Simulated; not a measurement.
Two isomers of C3H7BS: A = `CB(C)C=S`, B = `BC(=C)SC`.

Computed with an electronic-structure code on PBE0-D4/def2-TZVP structures; ΔE is electronic, products minus reactants. CCSD(T)/CBS is the MP2 limit (def2-TZVPP, def2-QZVPP) plus CCSD(T) − MP2 in def2-TZVPP, frozen cores. Functionals use def2-TZVPP. B3LYP here is the variant with VWN-RPA as its local correlation; programs differ in this. Each species was taken in one conformer, which may not be the lowest.

A:

Z-matrix (Å, degrees):
```
C
B 1 1.567
H 1 1.099 2 105.8
H 1 1.092 2 114.6 3 -116.6
H 1 1.092 2 113.0 3 116.5
C 2 1.564 1 122.0 3 -94.0
C 2 1.552 1 118.1 3 84.5
H 6 1.091 2 113.9 1 151.8
H 6 1.100 2 106.6 1 -90.8
H 6 1.093 2 113.0 1 25.7
S 7 1.620 2 114.7 1 -91.5
H 7 1.094 2 125.1 1 86.1
```

B:

Z-matrix (Å, degrees):
```
C
S 1 1.794
H 1 1.091 2 105.2
H 1 1.090 2 111.9 3 -118.1
H 1 1.090 2 111.8 3 118.1
C 2 1.757 1 104.2 3 -179.6
C 6 1.348 2 117.9 1 179.5
B 6 1.538 2 125.4 1 -0.8
H 7 1.087 6 123.1 2 -0.1
H 7 1.083 6 119.7 2 179.9
H 8 1.194 6 123.8 2 -0.3
H 8 1.196 6 117.0 2 179.8
```

(1) Which is lower in electronic energy at CCSD(T)/CBS, and by how much? (Estimate.)

(2) Give E(B) − E(A) in kJ/mol with B3LYP-D4, MP2/def2-TZVPP, CCSD/def2-TZVPP, B2PLYP, PBE-D4, r2SCAN-D4, ωB97M-V. (Best estimate.)

Largest T1 diagnostic: 0.016.

Results:

(1) Computed: A, by 87.1 kJ/mol.

(2) The calculation gave: B3LYP-D4 85.7, MP2/def2-TZVPP 88.2, CCSD/def2-TZVPP 90.0, B2PLYP 88.7, PBE-D4 89.2, r2SCAN-D4 92.2, ωB97M-V 89.1. None reverses the order clearly.

In def2-TZVPP, CCSD(T) changes the Hartree–Fock value by +10.0 kJ/mol (the triples alone add −0.3 kJ/mol) and MP2 changes it by +8.4 kJ/mol.

Wall times of runs on species here (12 atoms): PBE-D4/def2-TZVPP single point (2 runs), 2.7 to 2.8 s each; PBE0-D4/def2-TZVPP single point (2 runs), 3.1 s each; r2SCAN-D4/def2-TZVPP single point (2 runs), 4.9 to 5.5 s each; wB97M-V/def2-TZVPP single point (2 runs), 12 to 13 s each; PBE0-D4/def2-TZVP relaxation (2 runs), 47 s to 3.9 min each; CCSD(T)/def2-TZVPP single point (2 runs), 2.8 min each. They ran on 4 threads of Arm Neoverse V1. The hosts were shared with other jobs. The program was a development build.
